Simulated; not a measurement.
All-electron atom: the curium ion Cm+ in [Xe] 4f14 5d10 5f7 6s1.5 6p6 7s2 6d0.5 (fractional occupations, a model configuration).

All-electron calculation, scalar-relativistic Kohn-Sham, LDA (Slater exchange, Perdew-Wang correlation), spin-polarised, spherical densities, finite nucleus; open shells are filled with parallel spins first (spin-orbit coupling, left out, can overturn this in heavy ions); Fermi nuclear charge, rms radius 5.8153 fm. Program: a radial shooting solver on a logarithmic mesh with Libxc functionals.

Energy parts (eV):
| part | energy |
|---|---|
| total | -848536.58 |
| kinetic | 1014998.73 |
| electron-nucleus | -2162929.49 |
| Hartree | 312853.14 |
| exchange-correlation | -13458.96 |

Orbitals (lengths in bohr, moments of r in powers of bohr; r(max) is where P^2 peaks; r(90%) holds 90 % of the orbital's charge):
| orbital | occ. | eigenvalue (eV) | r(90%) | <r^2> | <1/r> | r(max) |
|---|---|---|---|---|---|---|
| 1s up | 1 | -128618.6 | 0.0238 | 0.0002320 | 132.5 | 0.007518 |
| 1s down | 1 | -128618.6 | 0.0238 | 0.0002320 | 132.5 | 0.007518 |
| 2s up | 1 | -24462.89 | 0.0841 | 0.003445 | 31.27 | 0.04522 |
| 2s down | 1 | -24462.81 | 0.0841 | 0.003445 | 31.27 | 0.04522 |
| 2p up | 3 | -20031.20 | 0.0830 | 0.003150 | 25.51 | 0.03910 |
| 2p down | 3 | -20031.12 | 0.0830 | 0.003150 | 25.51 | 0.03910 |
| 3s up | 1 | -6271.428 | 0.204 | 0.02208 | 11.48 | 0.1283 |
| 3s down | 1 | -6270.574 | 0.204 | 0.02207 | 11.48 | 0.1283 |
| 3p up | 3 | -5053.285 | 0.215 | 0.02406 | 9.875 | 0.1321 |
| 3p down | 3 | -5052.399 | 0.215 | 0.02406 | 9.876 | 0.1321 |
| 3d up | 5 | -4060.188 | 0.203 | 0.02010 | 9.117 | 0.1082 |
| 3d down | 5 | -4059.462 | 0.203 | 0.02010 | 9.117 | 0.1082 |
| 4s up | 1 | -1646.620 | 0.428 | 0.1009 | 5.028 | 0.2850 |
| 4s down | 1 | -1645.963 | 0.428 | 0.1009 | 5.028 | 0.2851 |
| 4p up | 3 | -1249.120 | 0.467 | 0.1191 | 4.374 | 0.3067 |
| 4p down | 3 | -1248.503 | 0.467 | 0.1191 | 4.374 | 0.3067 |
| 4d up | 5 | -871.8434 | 0.495 | 0.1293 | 3.950 | 0.3093 |
| 4d down | 5 | -871.1657 | 0.495 | 0.1292 | 3.951 | 0.3093 |
| 4f up | 7 | -480.5628 | 0.505 | 0.1251 | 3.612 | 0.2660 |
| 4f down | 7 | -479.6383 | 0.505 | 0.1249 | 3.613 | 0.2661 |
| 5s up | 1 | -384.3303 | 0.865 | 0.4209 | 2.303 | 0.5853 |
| 5s down | 1 | -381.5182 | 0.863 | 0.4189 | 2.311 | 0.5845 |
| 5p up | 3 | -258.5400 | 0.985 | 0.5390 | 1.974 | 0.6527 |
| 5p down | 3 | -255.0344 | 0.982 | 0.5358 | 1.981 | 0.6513 |
| 5d up | 5 | -132.4278 | 1.17 | 0.7362 | 1.650 | 0.7324 |
| 5d down | 5 | -128.2898 | 1.17 | 0.7318 | 1.657 | 0.7299 |
| 6s up | 1 | -67.2411 | 1.89 | 1.982 | 0.9947 | 1.227 |
| 6s down | 0.5 | -63.1012 | 1.91 | 2.024 | 0.9834 | 1.231 |
| 6p up | 3 | -36.4385 | 2.37 | 3.039 | 0.7882 | 1.468 |
| 6p down | 3 | -33.2684 | 2.43 | 3.183 | 0.7686 | 1.485 |
| 5f up | 7 | -18.1121 | 1.88 | 1.710 | 1.113 | 0.9179 |
| 5f down | 0 | -13.9078 | 1.98 | 1.860 | 1.093 | 0.9154 |
| 7s up | 1 | -11.3850 | 4.81 | 12.55 | 0.3745 | 2.977 |
| 7s down | 1 | -10.6842 | 4.98 | 13.43 | 0.3609 | 3.072 |
| 6d up | 0.5 | -10.1441 | 3.93 | 7.716 | 0.4945 | 2.079 |
| 6d down | 0 | -8.7625 | 4.25 | 8.903 | 0.4599 | 2.183 |
| 7p up | 0 | -6.2975 | 6.45 | 22.47 | 0.2770 | 3.967 |
| 7p down | 0 | -5.9559 | 6.68 | 24.11 | 0.2671 | 4.119 |
| 6f up | 0 | -1.1244 | 17.0 | 135.5 | 0.1157 | 8.185 |
| 6f down | 0 | -1.1081 | 17.4 | 142.9 | 0.1122 | 8.468 |

The highest occupied level is 6d up at -10.144 eV. The configuration is held as typed, so some empty levels lie below it. The spin density at the nucleus is 1109 e/bohr^3 (1s 3, 2s -4, 3s -19, 4s 14, 5s -79, 6s 1167, 7s 27).

Cost: the calculation behind this took 0.35 s of wall time on one thread (processor not recorded).
